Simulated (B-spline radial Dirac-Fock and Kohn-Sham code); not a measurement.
In the model described below, an M2 (3p1/2) vacancy in radon as Rn²⁺, [Xe] 4f14 5d10 6s2 6p4, lives for 0.048 fs, which corresponds to a natural width of 13.8 eV. Out of 1000 such holes, about 6.0 decay by emitting a photon, 882 by a Coster-Kronig transition that moves the hole within the M shell, and the rest by ordinary Auger emission. The strongest X-ray line is M2-N4 at 3592.7 eV, with 57 % of the radiative rate. The strongest electron group is M2-M4N7 near 851 eV, with 29 % of the non-radiative rate. The Coster-Kronig yields by final subshell (the deeper hole where both stay in the shell) are M3 0.099, M4 0.671, M5 0.111. Independent-particle models tend to overestimate Coster-Kronig rates.

The run's input, task.json:

```json
{"items": [{
  "Z": 86,
  "q": 2,
  "cfg": [[1, 0, 2], [2, 0, 2], [2, 1, 6], [3, 0, 2], [3, 1, 6], [3, 2, 10], [4, 0, 2], [4, 1, 6], [4, 2, 10], [4, 3, 14], [5, 0, 2], [5, 1, 6], [5, 2, 10], [6, 0, 2], [6, 1, 4]],
  "A": 222,
  "rrms": 5.6915,
  "do": ["binding", "quiet", "decay"],
  "holes": ["K", "L1", "L2", "L3", "M1", "M2", "M3", "M4", "M5", "N1", "N2", "N3", "N4", "N5", "N6", "N7"]
}]}
```

Command: `python xray_run.py task.json out`

The computed values come from a radial finite-basis atomic code: one-electron (LDA, Dirac) transition rates at Dirac-Fock energies.
